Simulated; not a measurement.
Cm, configuration [Rn] 5f7 6d1 7s2. All-electron calculation, scalar-relativistic Kohn-Sham, PBE, spin-polarised, spherical densities, point nucleus; open shells are filled with parallel spins first (spin-orbit coupling, left out, can overturn this in heavy ions). Program: a radial shooting solver on a logarithmic mesh with Libxc functionals.

Normalised radial functions P(r) = r R(r), r in bohr:

| r | 7s up | 6d up |
|---|---|---|
| 0.0005249 | 0.0167 | 0.0000 |
| 0.0007229 | 0.0204 | 0.0000 |
| 0.001004 | 0.0249 | 0.0000 |
| 0.001382 | 0.0298 | 0.0000 |
| 0.001903 | 0.0350 | 0.0000 |
| 0.002621 | 0.0398 | 0.0001 |
| 0.003638 | 0.0436 | 0.0002 |
| 0.005011 | 0.0443 | 0.0006 |
| 0.0069 | 0.0400 | 0.0013 |
| 0.009502 | 0.0281 | 0.0028 |
| 0.01319 | 0.0061 | 0.0064 |
| 0.01817 | -0.0235 | 0.0135 |
| 0.02502 | -0.0532 | 0.0271 |
| 0.03445 | -0.0659 | 0.0503 |
| 0.04782 | -0.0400 | 0.0842 |
| 0.06586 | 0.0257 | 0.1166 |
| 0.0907 | 0.0871 | 0.1201 |
| 0.1249 | 0.0657 | 0.0578 |
| 0.1734 | -0.0559 | -0.0730 |
| 0.2388 | -0.1269 | -0.1707 |
| 0.3288 | -0.0038 | -0.1032 |
| 0.4528 | 0.1702 | 0.1198 |
| 0.6286 | 0.0863 | 0.2694 |
| 0.8657 | -0.1937 | 0.1237 |
| 1.192 | -0.2610 | -0.2268 |
| 1.642 | 0.0353 | -0.5228 |
| 2.279 | 0.4292 | -0.6114 |
| 3.139 | 0.5920 | -0.5218 |
| 4.322 | 0.4850 | -0.3564 |
| 5.952 | 0.2548 | -0.1887 |
| 8.263 | 0.0806 | -0.0719 |
| 11.38 | 0.0142 | -0.0184 |

7s up: eigenvalue -4.803 eV, 6 radial nodes at r = 0.0142, 0.0589, 0.152, 0.331, 0.696, 1.60 bohr, <r> = 3.76 bohr, 90 % of the charge inside 5.52 bohr. 6d up: eigenvalue -2.447 eV, 3 radial nodes at r = 0.146, 0.386, 0.979 bohr, <r> = 3.06 bohr, 90 % of the charge inside 4.92 bohr.

The run behind this took 0.52 s (wall time) on one thread (processor not recorded).
